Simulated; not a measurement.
Results of a calculation; reference values are marked as such.
Pd IX, 38 electrons, occupied as [Kr] 4d2. Code: a radial shooting solver on a logarithmic mesh with Libxc functionals. Model: scalar-relativistic Kohn-Sham, BLYP, spin-polarised, spherical densities, finite nucleus; open shells are filled with parallel spins first (spin-orbit coupling, left out, can overturn this in heavy ions); Fermi nuclear charge, rms radius 4.5318 fm.

Unscreened Slater integrals over Kohn-Sham orbitals (cm^-1). They are taken over the spin-up orbitals. Empty in this configuration: 5s.

| integral | value |
|---|---|
| F0(4d,4d) | 180160 |
| F2(4d,4d) | 93085 |
| F4(4d,4d) | 62454 |
| F0(4d,4p) | 191180 |
| F2(4d,4p) | 98591 |
| G1(4d,4p) | 125120 |
| G3(4d,4p) | 78135 |
| F0(4d,4s) | 196240 |
| G2(4d,4s) | 95378 |
| F0(4d,3d) | 237660 |
| F2(4d,3d) | 53706 |
| F4(4d,3d) | 24775 |
| G0(4d,3d) | 17852 |
| G2(4d,3d) | 20825 |
| G4(4d,3d) | 15882 |
| F0(4d,5s) | 125470 |
| G2(4d,5s) | 18598 |
| F0(4p,4p) | 204880 |
| F2(4p,4p) | 108550 |
| F0(4p,4s) | 211270 |
| G1(4p,4s) | 144470 |
| F0(4p,3d) | 263130 |
| F2(4p,3d) | 65461 |
| G1(4p,3d) | 21243 |
| G3(4p,3d) | 20777 |
| F0(4p,5s) | 128640 |
| G1(4p,5s) | 12198 |
| F0(4s,4s) | 218440 |
| F0(4s,3d) | 277000 |
| G2(4s,3d) | 23572 |
| F0(4s,5s) | 130070 |
| G0(4s,5s) | 8528.6 |
| F0(3d,3d) | 560190 |
| F2(3d,3d) | 278510 |
| F4(3d,3d) | 177540 |
| F0(3d,5s) | 143970 |
| G2(3d,5s) | 5472.0 |
| F0(5s,5s) | 106180 |

Derived for the open shells (J is the average intra-shell exchange parameter used in DFT+U). 4d: Racah B = F2/49 - 5 F4/441 = 1192 cm^-1, C = 35 F4/441 = 4957 cm^-1, C/B = 4.16, F4/F2 = 0.671, J = (F2 + F4)/14 = 11110 cm^-1.

Time and hardware: the run behind this needed 0.29 s of wall time on one thread of Arm Neoverse N1. The host was shared with other jobs, which can slow a run.
